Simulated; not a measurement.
Md91+, 10 electrons, occupied as [Ne].

Calculated with a radial shooting solver on a logarithmic mesh with Libxc functionals: scalar-relativistic Kohn-Sham, LDA (Slater exchange, VWN5 correlation), spin-polarised, spherical densities, finite nucleus; Fermi nuclear charge, rms radius 5.89 fm (estimated from 0.836 A^(1/3) + 0.57 fm).

Energy parts (hartree):
| part | energy |
|---|---|
| total | -22544.1353 |
| kinetic | 29885.7217 |
| electron-nucleus | -53444.8468 |
| Hartree | 1208.7686 |
| exchange-correlation | -193.7788 |

Orbitals (lengths in bohr, moments of r in powers of bohr; r(max) is where P^2 peaks; r(90%) holds 90 % of the orbital's charge):
orbital  occ.  eigenvalue (hartree)    r(max)  r(90%)  <1/r>
1s          2             -5742.282  0.006779  0.0221  146.7
2s          2             -1394.685   0.04130  0.0767  35.09
2p          6             -1187.600   0.03622  0.0764  27.65

The highest occupied level is 2p at -32316 eV. The electron density at the nucleus is 1.43e+07 e/bohr^3 (large components only). The density falls to 0.001 e/bohr^3 at r = 0.23 bohr. For comparison, the ionisation energy in NIST's Atomic Spectra Database is 31000 eV (theoretical). In exact Kohn-Sham theory the highest level is minus the ionisation energy, but local and semilocal functionals leave it too shallow, through self-interaction and a potential that decays too fast; potentials with the right tail come closer.

Beside tabulated values, note that scalar-relativistic runs lack spin-orbit coupling.

Time and hardware: the run behind this took 0.08 s of wall time on one thread (processor not recorded).
